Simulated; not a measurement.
Question: Rn2+, configuration [Hg] 6p4. Method: scalar-relativistic Kohn-Sham, LDA (Slater exchange, VWN5 correlation), spin-polarised, spherical densities, finite nucleus; open shells are filled with parallel spins first (spin-orbit coupling, left out, can overturn this in heavy ions); Fermi nuclear charge, rms radius 5.6915 fm; hard spherical wall at 20 bohr; computed with a radial shooting solver on a logarithmic mesh with Libxc functionals. Some entries of the table are withheld. Estimate them.

orbital,occ.,eigenvalue (hartree),r(max) (bohr)
1s up,1,-3619.696,0.009136
1s down,1,-3619.694,0.009136
2s up,1,-659.8668,0.05346
2s down,1,-659.8658,0.05346
2p up,3,-560.1487,0.04491
2p down,3,-560.1473,0.04491
3s up,1,-162.3844,0.1509
3s down,1,-162.3832,0.1509
3p up,3,-134.1745,0.1520
3p down,3,-134.1731,0.1520
3d up,5,-107.0291,0.1239
3d down,5,-107.0278,0.1239
4s up,1,-39.24051,0.3376
4s down,1,-39.23855,0.3376
4p up,3,-29.99722,0.3578
4p down,3,-29.99511,0.3578
4d up,5,-19.81749,0.3623
4d down,5,-19.81518,0.3623
4f up,7,-8.71406,0.3203
4f down,7,-8.71158,0.3203
5s up,1,-8.14501,0.7191
5s down,1,-8.13976,0.7191
5p up,3,-5.43383,0.8000
5p down,3,-5.42783,0.8000
5d up,5,-2.43809,0.9352
5d down,5,-2.42652,0.9345
6s up,1,-1.51915,1.629
6s down,1,-1.47776,1.620
6p up,3,-0.94653,1.979
6p down,1,-0.90105,1.974
7s up,0,-0.43754,3.799
7s down,0,-0.42129,3.866
6d up,0,-0.40940,2.921
6d down,0,-0.37986,3.008
5f up,0,(1),(2)
5f down,0,(3),(4)

Answer: 
(1) 5f up eigenvalue (hartree): -0.24195
(2) 5f up r(max) (bohr): 2.323
(3) 5f down eigenvalue (hartree): -0.21406
(4) 5f down r(max) (bohr): 2.539

The run behind this took 0.29 s on one thread (processor not recorded).
